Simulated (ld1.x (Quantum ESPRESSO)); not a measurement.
iron (Fe): ultrasoft pseudisation with LDA (PZ), fully relativistic reference atom.

ld1.x (Quantum ESPRESSO) 7.5 was run on this input:

```
&input
   title='Fe', zed=26., rel=2, dft='PZ', iswitch=3,
   config='[Ar] 3d6 4s1 4p0', rel_dist='average',
   nld=5, rlderiv=1.65, eminld=-10.0, emaxld=5.0, deld=0.04
 /
 &inputp
   pseudotype=3, tm=.true., lloc=-1, rcloc=0.95,
   nlcc=.true.,
   which_augfun='PSQ', rmatch_augfun=0.90,
   file_pseudopw='Fe.UPF', file_wfcaegen='ae.wfc', file_wfcncgen='nc.wfc', file_beta='beta', file_chi='chi', file_wfcusgen='us.wfc'
 /
6
3S  1  0   2.00   0.00  1.25  1.50  0.0
4S  2  0   1.00   0.00  1.25  1.50  0.0
3P  2  1   6.00   0.00  1.15  1.50  0.0
4P  3  1   0.00   0.00  1.15  1.50  0.0
3D  3  2   6.00   0.00  0.80  0.95  0.0
3D  3  2   0.00  -0.60  0.80  0.95  0.0
 &test
   configts(1)='3s2 3p6 3d6 4s1 4p0'
 /
```

Command:

```bash
ld1.x < Fe.in > Fe.out
```

The program printed (shortened: banner, matrices, multipoles, cross overlaps and the repeated all-electron block are left out):

```
Program LD1 v.7.5
     --------------------------- All-electron run ----------------------------

     Fe
     dirac relativistic calculation

     atomic number is 26.00
     dft =PZ   lsd =0 sic =0 latt =0  beta=0.20 tr2=1.0E-14
     Exchange-correlation= PZ
                           (   1   1   0   0   0   0   0)
     mesh =1191 r(mesh) = 101.18024 a.u. xmin = -7.00 dx = 0.01250
     1 Ry =  13.60569312 eV, c = 137.03599908

     n l j   nl                  e(Ry)          e(Ha)          e(eV)
     Spin orbit split results
     1 0 0.5 1S 1( 2.00)      -513.7883      -256.8942     -6990.4460
     2 0 0.5 2S 1( 2.00)       -60.7208       -30.3604      -826.1486
     2 1 0.5 2P 1( 2.00)       -52.5228       -26.2614      -714.6088
     2 1 1.5 2P 1( 4.00)       -51.6076       -25.8038      -702.1572
     3 0 0.5 3S 1( 2.00)        -7.5038        -3.7519      -102.0950
     3 1 0.5 3P 1( 2.00)        -5.1130        -2.5565       -69.5664
     3 1 1.5 3P 1( 4.00)        -4.9990        -2.4995       -68.0152
     3 2 1.5 3D 1( 2.40)        -1.2028        -0.6014       -16.3645
     3 2 2.5 3D 1( 3.60)        -1.1913        -0.5957       -16.2091
     4 0 0.5 4S 1( 1.00)        -0.9285        -0.4643       -12.6330
     4 1 0.5 4P 1( 0.00)        -0.5590        -0.2795        -7.6053
     4 1 1.5 4P 1( 0.00)        -0.5525        -0.2763        -7.5176
     Averaged results
     1 0     1S 1( 2.00)      -513.7883      -256.8942     -6990.4460
     2 0     2S 1( 2.00)       -60.7208       -30.3604      -826.1486
     2 1     2P 1( 6.00)       -51.9127       -25.9563      -706.3077
     3 0     3S 1( 2.00)        -7.5038        -3.7519      -102.0950
     3 1     3P 1( 6.00)        -5.0370        -2.5185       -68.5323
     3 2     3D 1( 6.00)        -1.1959        -0.5980       -16.2713
     4 0     4S 1( 1.00)        -0.9285        -0.4643       -12.6330
     4 1     4P 1( 0.00)        -0.5547        -0.2773        -7.5468

     final scf error:  3.7E-15 reached in  26 iterations

     Etot =   -2539.762068 Ry,   -1269.881034 Ha,  -34555.223302 eV

     Ekin =    2573.907907 Ry,    1286.953953 Ha,   35019.801103 eV
     Encl =   -6067.836790 Ry,   -3033.918395 Ha,  -82557.125290 eV
     Eh   =    1060.310696 Ry,     530.155348 Ha,   14426.261951 eV
     Exc  =    -106.143881 Ry,     -53.071940 Ha,   -1444.161066 eV

     normalization and overlap integrals

     s(1S/1S) =  1.000000  <r> =   0.0586  <r2> =    0.0046  r(max) =   0.0385
     s(2S/2S) =  1.000000  <r> =   0.2674  <r2> =    0.0845  r(max) =   0.2241
     s(2P/2P) =  1.000000  <r> =   0.2337  <r2> =    0.0673  r(max) =   0.1790
     s(2P/2P) =  1.000000  <r> =   0.2368  <r2> =    0.0689  r(max) =   0.1812
     s(3S/3S) =  1.000000  <r> =   0.8125  <r2> =    0.7631  r(max) =   0.6990
     s(3P/3P) =  1.000000  <r> =   0.8526  <r2> =    0.8590  r(max) =   0.7078
     s(3P/3P) =  1.000000  <r> =   0.8622  <r2> =    0.8784  r(max) =   0.7167
     s(3D/3D) =  1.000000  <r> =   1.1089  <r2> =    1.6283  r(max) =   0.7078
     s(3D/3D) =  1.000000  <r> =   1.1148  <r2> =    1.6465  r(max) =   0.7078
     s(4S/4S) =  1.000000  <r> =   2.6855  <r2> =    8.2472  r(max) =   2.2635
     s(4P/4P) =  1.000000  <r> =   3.3551  <r2> =   12.9699  r(max) =   2.7994
     s(4P/4P) =  1.000000  <r> =   3.3847  <r2> =   13.1942  r(max) =   2.8346

     ------------------------ End of All-electron run ------------------------

     --------------------- Generating US pseudopotential ---------------------

      Generating local potential from pseudized AE potential:
      Matching radius rcloc =   0.9500

      Local pseudo, rcloc= 0.944 Estimated cut-off energy=    27.39 Ry

      Computing core charge for nlcc:

       r > 0.39 : true rho core
       r < 0.39 : rho core = a sin(br)/r    a=  47.24  b=   6.70

      Integrated core pseudo-charge :   3.75

     Fully relativistic calculation: |psi|^2

     Wfc 3S LC norm =  0.99965101 SC norm =  0.00034850 missing  0.00000049

     Wfc 4S LC norm =  0.99996043 SC norm =  0.00003522 missing  0.00000435

     Wfc 3P LC norm =  0.99969056 SC norm =  0.00030911 missing  0.00000033

     Wfc 3P LC norm =  0.99969606 SC norm =  0.00030261 missing  0.00000133

     Wfc 4P LC norm =  0.99997440 SC norm =  0.00002331 missing  0.00000229

     Wfc 4P LC norm =  0.99997476 SC norm =  0.00001869 missing  0.00000655

     Wfc 3D LC norm =  0.99980779 SC norm =  0.00019216 missing  0.00000004

     Wfc 3D LC norm =  0.99980927 SC norm =  0.00018411 missing  0.00000662
      Wfc-us  3S rcutus= 1.517  Estimated cut-off energy=    24.16 Ry
      Wfc-us  4S rcutus= 1.517  Estimated cut-off energy=    50.03 Ry
      Wfc-us  3P rcutus= 1.517  Estimated cut-off energy=    37.01 Ry
      Wfc-us  3P rcutus= 1.517  Estimated cut-off energy=    36.95 Ry
      Wfc-us  4P rcutus= 1.517  Estimated cut-off energy=    70.22 Ry
      Wfc-us  4P rcutus= 1.517  Estimated cut-off energy=    70.02 Ry
      Wfc-us  3D rcutus= 0.944  Estimated cut-off energy=   126.75 Ry
      Wfc-us  3D rcutus= 0.944  Estimated cut-off energy=   126.71 Ry
      Wfc-us  3D rcutus= 0.944  Estimated cut-off energy=   128.69 Ry
      Wfc-us  3D rcutus= 0.944  Estimated cut-off energy=   128.60 Ry

     Q pseudized with Bessel functions
     Expected ecutrho=    1123.8984 due to l1=  2   l2=  2

     ------------------- End of pseudopotential generation -------------------

     Computing logarithmic derivative in   1.64571
     Computing logarithmic derivative in   1.64571
     Computing the partial wave expansion
     R is outside the sphere for l=    0 j= 0.50
     R is outside the sphere for l=    0 j= 0.50
     R is outside the sphere for l=    1 j= 0.50
     R is outside the sphere for l=    1 j= 0.50
     R is outside the sphere for l=    1 j= 1.50
     R is outside the sphere for l=    1 j= 1.50
     R is outside the sphere for l=    2 j= 1.50
     R is outside the sphere for l=    2 j= 1.50
     R is outside the sphere for l=    2 j= 2.50
     R is outside the sphere for l=    2 j= 2.50

     ---------------------- Testing the pseudopotential ----------------------

     Fe
     dirac relativistic calculation

     atomic number is 26.00   valence charge is 16.00
     dft =PZ   lsd =0 sic =0 latt =0  beta=0.20 tr2=1.0E-14
     mesh =1191 r(mesh) = 101.18024 xmin = -7.00 dx = 0.01250

     n l  j  nl             e AE (Ry)       e PS (Ry)    De AE-PS (Ry)
     1 0 0.5 3S   1( 2.00)       -7.50385       -7.50384       -0.00000
     2 1 0.5 3P   1( 2.00)       -5.11303       -5.11303       -0.00000
     2 1 1.5 3P   1( 4.00)       -4.99902       -4.99902        0.00000
     3 2 1.5 3D   1( 2.40)       -1.20277       -1.20270       -0.00007
     3 2 2.5 3D   1( 3.60)       -1.19135       -1.19139        0.00004
     2 0 0.5 4S   1( 1.00)       -0.92851       -0.92851       -0.00000
     3 1 0.5 4P   1( 0.00)       -0.55898       -0.55896       -0.00001
     3 1 1.5 4P   1( 0.00)       -0.55254       -0.55253       -0.00000

     eps = 4.6E-15  iter = 14

     Etot =   -2539.762068 Ry,   -1269.881034 Ha,  -34555.223302 eV
     Etotps =  -261.162355 Ry,    -130.581178 Ha,   -3553.294863 eV

     Ekin =      89.778879 Ry,      44.889439 Ha,    1221.503877 eV
     Encl =    -563.770053 Ry,    -281.885027 Ha,   -7670.482334 eV
     Ehrt =     202.208748 Ry,     101.104374 Ha,    2751.190169 eV
     Ecxc =     -40.877137 Ry,     -20.438569 Ha,    -556.161783 eV
     (Ecc =     -12.281261 Ry,      -6.140630 Ha,    -167.095063 eV)
     Epseu=      51.497208 Ry,      25.748604 Ha,     700.655209 eV

     ---------------------- End of pseudopotential test ----------------------
```

The ghost test of this file was not conclusive. Its overlap operator is not positive definite in a basis up to 400 Ry (lowest eigenvalue s -0.02, p1/2 -1.01, p3/2 -0.94), so the file is unfit for use: the generalised eigenproblem breaks down once the basis is large enough, and its test numbers describe a broken file.

Generation and configuration tests took about 1.5 s on one core of a shared server CPU.
